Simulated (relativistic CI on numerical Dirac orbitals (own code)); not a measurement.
**What each ingredient does to the levels of Fm⁵⁹⁺**

Base calculation: Dirac-Coulomb-Breit CI, orbitals from a KLI potential per configuration, QED by a radiative potential, unscaled Slater integrals.

Configuration list (outside the closed core [Ar] 3d10): 4s²4p⁶4d⁵, 4s²4p⁶4d⁴4f, 4s²4p⁵4d⁶, 4s4p⁶4d⁵4f, 4p⁶4d⁷, 4p⁵4d⁸, 4s²4p⁶4d³5s², 4s²4p⁶4d²4f5s², 4s4p⁶4d³4f5s². Double excitations out of closed p, d and f shells are left out; levels of such configurations are missing from the list, as are those of other unlisted configurations, and high levels can miss mixing partners.

Variants: (1) valence Slater integrals scaled by 0.9; (2) Breit term removed; (3) one mean potential for all configurations. Shifts of the energy above 4s²4p⁶4d⁵ ²D5/2, in cm⁻¹, for the lowest level and the first level of each name with at least 55 % of one term (blank where a level changes its place among those of its configuration and J or its character, or is not in the variant):

```tsv
Level	Base	Δ(1)	Δ(2)	Δ(3)
4s²4p⁶4d⁵ ²D5/2	0	0	0	0
4s²4p⁶4d⁵ ²D3/2	873844	-15146	+10695	+1
4s²4p⁶4d⁵ ⁴G9/2	1393928	+2318	+26962	+78
4s²4p⁶4d⁵ ²I13/2	1414231	-90	+31429	+77
4s²4p⁶4d⁵ ⁴D1/2	1417079	+580	+22599	+71
4s²4p⁶4d⁵ ²G7/2	1472463	-5440	+26736	+61
4s²4p⁶4d⁵ ⁴F5/2	1479158	-5692	+23151	+57
4s²4p⁶4d⁵ ²P3/2	1633553	-21152	+22522	+23
```

At this charge energies of transitions that change n are usually good to better than 1 %, and those within a shell (Δn = 0) to a few per cent.

Ionisation energy from the two ground configurations alone: base 3809.62 eV; Breit term removed 3811.98 eV. The NIST ASD value (theoretical) is 3810 eV.

LS names give the leading component of a level, which can be under half, so a name can repeat, a term be missing and a line seem to break the LS rules.

Timing: 4 timed runs behind this took 0.69 to 0.86 s of wall time each, on one thread of Intel Xeon 6975P-C (Granite Rapids). The hosts were shared, so the times are rough.
